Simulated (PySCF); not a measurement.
Caution: the highest occupied level lies above zero: the isolated polyanion is unbound against loss of an electron, or held by its Coulomb barrier alone, so the level follows the basis.

B3LYP has the VWN-RPA correlation part, as in Gaussian. Delta-SCF ions had no search for a lower state. 

Cartesian coordinates (Å):
```xyz
16

B      0.8109    -1.3423     0.0004
B     -0.8093    -1.3433    -0.0016
B     -0.0019     1.3424     0.8107
B      0.0002     1.3432    -0.8095
B      1.2584     0.3187     0.0017
B     -1.2588     0.3171    -0.0015
B     -0.0014    -0.3184     1.2585
B      0.0019    -0.3173    -1.2588
H      1.6212    -2.2569     0.0011
H     -1.6184    -2.2590    -0.0031
H     -0.0035     2.2572     1.6208
H      0.0006     2.2587    -1.6188
H      2.4510     0.6083     0.0033
H     -2.4518     0.6053    -0.0029
H     -0.0027    -0.6079     2.4512
H      0.0036    -0.6057    -2.4517
```
Charge -2, spin multiplicity 1.

Task: What is the computed total energy, vertical detachment energy (Delta-SCF) and HOMO (B3LYP-D3(BJ)/def2-SVPD // PBE0-D3(BJ)/def2-SVPD (PySCF))?

Result: 
The total energy is -5538.74 eV, the vertical detachment energy (Delta-SCF) comes out as -1.71 eV and the HOMO comes out as 3.46 eV.
